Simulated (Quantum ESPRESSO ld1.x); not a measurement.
The numbers below are computed, except where a source is named.
Species: Fr22+. Configuration: [Kr] 4d10 4f14 5s2 5p3 (the NIST ground configuration). Code: ld1.x of Quantum ESPRESSO 7.5. Model: non-relativistic Kohn-Sham, LDA (Slater exchange, VWN5 correlation), spin-unpolarised, spherical densities, point nucleus; relativity is left out, which matters for an element this heavy.

Radial electron density D(r) = 4 pi r^2 rho(r):

| r (bohr) | D(r) (e/bohr) |
|---|---|
| 0.0008606 | 3.797 |
| 0.001121 | 6.153 |
| 0.001459 | 9.836 |
| 0.0019 | 15.45 |
| 0.002474 | 23.71 |
| 0.003221 | 35.31 |
| 0.004195 | 50.58 |
| 0.005462 | 68.93 |
| 0.00717 | 88.70 |
| 0.009336 | 104.5 |
| 0.01216 | 112.3 |
| 0.01583 | 110.2 |
| 0.02061 | 104.4 |
| 0.02684 | 107.7 |
| 0.03495 | 128.4 |
| 0.04551 | 153.7 |
| 0.05925 | 157.1 |
| 0.07778 | 138.3 |
| 0.1013 | 136.6 |
| 0.1319 | 152.3 |
| 0.1717 | 133.5 |
| 0.2236 | 97.40 |
| 0.2912 | 102.4 |
| 0.3791 | 100.2 |
| 0.4937 | 56.92 |
| 0.6428 | 24.00 |
| 0.8437 | 11.19 |
| 1.099 | 3.237 |
| 1.431 | 0.3175 |
| 1.863 | 0.007599 |

D(r) has 4 maxima, at r = 0.0131, 0.0534, 0.136, 0.331 bohr, and minima at 0.0223, 0.0898, 0.244 bohr, inside which lie 1.92, 11.38, 31.02 electrons.

Cost: the calculation behind this took 1.2 s of wall time on one thread (processor not recorded).
